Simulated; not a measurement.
Intended: HZn, charge +1, singlet, geometry from GFN2-xTB (such geometries of metal compounds can be far from the true shape), the program with HF/STO-3G.

The program was given this input:
Input:
```yaml
crystal:
  periodic: [false, false, false]
  atoms:
    - {symbol: Zn, position_ang: [-0.00000000, -0.00000000, -0.04856787]}
    - {symbol: H, position_ang: [0.00000000, 0.00000000, 1.45703598]}
basis:
  gaussian:
    orbitals_basis: STO-3G
hamiltonian:
  xc: hf
total_charge: 1
```

It wrote (shortened):

```
Error: YAML parse error: error: line 8 column 5: unknown field `orbitals_basis`, expected one of orbitals, fitting, final_grid, nuclear_model, ghost_atoms, point_charges, symmetry_tolerance_ang, pivot_positions_ang, initial_orbitals, maximum_overlap, occupation
  --> <input>:8:5
   |
 6 | basis:
 7 |   gaussian:
 8 |     orbitals_basis: STO-3G
   |     ^ unknown field `orbitals_basis`, expected one of orbitals, fitting, final_grid, nuclear_model, ghost_atoms, point_charges, symmetry_tolerance_ang, pivot_positions_ang, initial_orbitals, maximum_overlap, occupation
 9 | hamiltonian:
10 |   xc: hf
   |
```

Problem. What went wrong, and how is it mended?

Solution. A key is misspelt. The program stops before any SCF cycle: `Error: YAML parse error: error: line 8 column 5: unknown field 'orbitals_basis', expected one of orbitals, fitting, final_grid, nuclear_model, ghost_atoms, point_charges, symmetry_tolerance_ang, pivot_positions_ang, initial_orbitals, maximum_overlap, occupation`. Mend: orbitals.
Input:
```diff
   gaussian:
-    orbitals_basis: STO-3G
+    orbitals: STO-3G
 hamiltonian:
```
The mended run converges to -1757.65984 Eh.
